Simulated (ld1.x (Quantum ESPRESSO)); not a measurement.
Zn (Z = 30): PAW pseudisation with PBEsol, scalar-relativistic reference atom.

* Element: Zn (Z = 30)
* Generator: ld1.x (Quantum ESPRESSO) 7.5
* Type: PAW
* Functional: PBEsol
* Relativity: scalar-relativistic
* Frozen core: [Ne]
* Valence charge: 20
* Reference configuration: 3s2 3p6 3d10 4s1.75 4p0.25
* Partial waves: 3s (bound): rcut 1.10, rcutus 1.20 bohr; 4s (bound): rcut 1.10, rcutus 1.20 bohr; 3p (bound): rcut 1.40, rcutus 1.60 bohr; 4p (bound): rcut 1.40, rcutus 1.60 bohr; 3d (bound): rcut 1.00, rcutus 1.05 bohr; 3d channel at 2.45 Ry: rcut 1.00, rcutus 1.05 bohr
* Local potential: all-electron potential smoothed inside 0.90 bohr (lloc = -1)
* Core correction: Bessel-smoothed model core inside 0.55 bohr
* Augmentation charge: GAUSS, radius 1.10 bohr

All-electron outer shells of the reference configuration (PBEsol, scalar-relativistic, ld1.x):

```csv
shell,level (eV),outermost node (bohr),outermost maximum (bohr)
2s,-1157.86,0.07,0.19
2p,-1004.05,–,0.15
3s,-129.54,0.28,0.59
3p,-83.87,0.25,0.59
3d,-10.77,–,0.56
4s,-6.40,0.85,2.09
4p,-1.37,0.92,3.00
```

Task: Is a potential produced?

Result: No. ld1.x (Quantum ESPRESSO) 7.5 stopped with "compute_chi: n is too large": near the origin the numerical χ = (ε − T − V_loc)φ did not join its small-r series within 0.05 bohr.

The calculation behind this lasted 0.6 s of wall time on one thread (processor not recorded).
